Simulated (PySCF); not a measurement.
fluoronium with 1 HF (F₂H₃), SMILES F.[FH2+] (of its parts, which are bonded in the computed structure), charge +1, multiplicity 1.

Geometry: ωB97X-D3(BJ)/def2-TZVP.

Two levels are set side by side: TDA-PBE/def2-TZVPD (PySCF) and TDA-PBE0/def2-TZVPD (PySCF). Vertical, same geometry. The lowest singlet is HOMO→LUMO 99 % with PBE and HOMO→LUMO 92 % with the other functional; states are paired by order. Differences are taken from unrounded values.

```json
[
 {"quantity": "lowest singlet excitation (eV)", "TDA-PBE0": "12.47", "TDA-PBE": "11.23", "TDA-PBE minus TDA-PBE0": "-1.24"},
 {"quantity": "lowest triplet excitation (TDA) (eV)", "TDA-PBE0": "11.83", "TDA-PBE": "10.80", "TDA-PBE minus TDA-PBE0": "-1.02"},
 {"quantity": "first bright state (f over 0.05) (eV)", "TDA-PBE0": "12.85", "TDA-PBE": "11.88", "TDA-PBE minus TDA-PBE0": "-0.97"},
 {"quantity": "its oscillator strength", "TDA-PBE0": "0.05", "TDA-PBE": "0.11", "TDA-PBE minus TDA-PBE0": "0.06"}
]
```

A lower first singlet is the usual sign of a functional without exact exchange. Differences between two approximate levels are no errors against the true value.

Rough cost on one machine, each run with all the roots and properties that it gave: TDA-PBE0 against TDA-PBE about 2 times.
